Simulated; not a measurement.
Species: InHClF, charge 0, singlet. InHClF (SMILES [F][InH][Cl]).
B3LYP-D3(BJ)/def2-TZVP minimum from the program:
```
In
F 1 1.9536
H 1 1.6936 2 121.61
Cl 1 2.3258 3 129.01 2 -180.00
```
Charge 0, spin multiplicity 1.

Total energies in def2-TZVPP, 18 correlated electrons, 15 frozen orbitals. UHF or UKS for unpaired electrons; spin-orbit terms are left out. Correlated methods leave the cores frozen (noble-gas shells, and filled d and f shells in the p block). Past Kr the def2 sets carry scalar-relativistic core potentials. Spin-orbit terms, left out, reach several kcal/mol for Br and I, and more for heavier atoms.

```tsv
method	program	energy (Eh)	minus CCSDT(Q) (mEh)
HF	unnamed code	-748.86668	554.59
MP2	unnamed code	-749.38116	40.10
CCSD	unnamed code	-749.40161	19.66
CCSD(T)	unnamed code	-749.41969	1.57
CCSDT(Q)	unnamed code	-749.42126	0.00
```

Rough core times of the program's runs on a shared machine: CCSD(T) under 20 s, CCSDT(Q) 50 min.
